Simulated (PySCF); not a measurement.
# Two-component Hartree-Fock for Cm(64+) (curium, charge +64)

Start: [Ar] 3d10 4s2 4p2; 4p1/2 filled at m_j = -1/2, +1/2. Calculated with PySCF 2.14 in an even-tempered Gaussian basis (15 s from 12 bohr⁻², ratio 2.8; 14 p from 16 bohr⁻², ratio 2.8; 8 d from 28 bohr⁻², ratio 2.8; 4 f from 64 bohr⁻², ratio 3): generalised Hartree-Fock with the X2C-1e Hamiltonian and a Gaussian nucleus; one run each with spin-orbit coupling (SO) switched off, then screened by Boettger's factors.

| spinor shell | electrons | ε, spin-free (eV) | ε, screened SO (eV) | weight of nominal j (screened SO) | rms radius, screened SO (bohr) |
| --- | --- | --- | --- | --- | --- |
| 1s1/2 | 2 | -133143.8 | -133027.2 | 1.000 | 0.0143 |
| 2s1/2 | 2 | -28720.0 | -28678.3 | 1.000 | 0.0578 |
| 2p1/2 | 2 | -24295.3 | -27829.9 | 1.000 | 0.0482 |
| 2p3/2 | 4 | -24295.3 | -23068.1 | 1.000 | 0.0583 |
| 3s1/2 | 2 | -10199.9 | -10182.2 | 1.000 | 0.146 |
| 3p1/2 | 2 | -8953.6 | -9813.7 | 1.000 | 0.138 |
| 3p3/2 | 4 | -8953.6 | -8638.3 | 1.000 | 0.157 |
| 3d3/2 | 4 | -7955.2 | -8086.6 | 1.000 | 0.135 |
| 3d5/2 | 6 | -7955.2 | -7850.6 | 1.000 | 0.139 |
| 4s1/2 | 2 | -4925.5 | -4919.6 | 1.000 | 0.303 |
| 4p1/2 | 2 | -4503.9 | -4781.0 | 1.000 | 0.291 |

```json
{"quantity": "E (hartree)", "spin-free": "-27610.46785", "screened SO": "-27740.13494"}
{"quantity": "M_J", "spin-free": "0", "screened SO": "0"}
{"quantity": "⟨J²⟩", "spin-free": "2.000", "screened SO": "0.000"}
{"quantity": "⟨L²⟩", "spin-free": "2.000", "screened SO": "1.463"}
{"quantity": "⟨S²⟩", "spin-free": "2.000", "screened SO": "1.463"}
```

Breit and QED terms are absent; they matter most for the inner s and p1/2 levels.

Densities and radii are taken from the X2C orbitals without a picture-change correction, which distorts them close to the nucleus.

Without spin-orbit coupling the j labels of p, d and f shells carry no meaning; the spin-free column gives the mean over the occupied spinors of each nl shell.

Run times: of two timed runs behind this, the shorter needed 9.2 s of wall time and the longer 19 s, on one thread of Arm Neoverse N1. The hosts were shared with other jobs. Work shared with other runs, such as the integrals, isn't counted.
